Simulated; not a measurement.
Gas-phase electronic energies from the program, PBE0-D4/def2-TZVP geometries. CCSD(T)/CBS adds triple-zeta CCSD(T) − MP2 to the extrapolated MP2 energy (def2 sets, frozen cores). This one scheme is used for every species. DFT in def2-TZVPP. One conformer a species, not always the lowest.

Reaction (ligand exchange at a B–C bond): `CBC=O` + NH₃ → `CBN` + `C=O`

`CBC=O`:

```xyz
9

C    -0.905    0.777   -0.275
B     0.020   -0.122    0.584
C     1.194   -0.951   -0.057
O     0.909   -2.048   -0.491
H    -0.500    1.797   -0.163
H    -0.899    0.551   -1.343
H    -1.932    0.827    0.093
H    -0.137   -0.234    1.767
H     2.251   -0.596   -0.114
```

NH₃:

Z-matrix (Å, degrees):
```
N
H 1 1.013
H 1 1.013 2 107.1
H 1 1.013 2 107.1 3 -114.5
```

`CBN`:

Cartesian coordinates in Å:
```
C 0.136 0.448 -1.079
B -0.016 0.339 0.478
N -0.176 -0.885 1.119
H 1.081 0.939 -1.336
H -0.649 1.090 -1.495
H 0.101 -0.511 -1.603
H 0.003 1.320 1.173
H -0.275 -0.976 2.115
H -0.204 -1.764 0.628
```

`C=O`:

Cartesian coordinates in Å:
```
C -0.003 -0.003 -0.002
O 0.645 0.801 0.599
H 0.192 -1.092 0.075
H -0.835 0.294 -0.672
```

Problem. Is it downhill or uphill in electronic energy at CCSD(T)/CBS, and by how much? (An estimate is asked.)

Solution. Computed: Downhill: ΔE = -1.46 eV.

Problem. What do these levels give: CAM-B3LYP-D4, PBE-QIDH, PBE0, SCS-MP2/def2-QZVPP, HF/CBS(def2), MP2/CBS(def2)? (Best estimate.)

Solution. The calculation gave: CAM-B3LYP-D4 -1.51, PBE-QIDH -1.49, PBE0 -1.46, SCS-MP2/def2-QZVPP -1.49, HF/CBS(def2) -1.49, MP2/CBS(def2) -1.49 eV.

Largest T1 diagnostic among the species: 0.016.

From BLYP to BHLYP (50 % exact exchange), in def2-TZVPP and without D4, ΔE moves by −0.07 eV. At CCSD(T), def2-SVP lies −0.22 eV from the extrapolated value and def2-TZVPP −0.03 eV.

Wall times of runs on species here (4 to 9 atoms): CCSD(T)/def2-SVP single point (4 runs), 0.3 to 11 s each; CAM-B3LYP-D4/def2-TZVPP single point (4 runs), 0.4 to 8.5 s each; B3LYP-D4/def2-TZVPP single point (4 runs), 0.5 to 9 s each; CCSD(T)/def2-QZVPP single point (2 runs), 7 to 10 s each; CCSD(T)/def2-TZVPP single point (4 runs), 1 s to 3.1 min each; PBE0-D4/def2-TZVP vibrational analysis (4 runs), 4 s to 5.1 min each. They ran on 2 threads of AMD EPYC 7571 or AMD EPYC 7R13 (where recorded). Some hosts were shared with other jobs. The program was a development build.
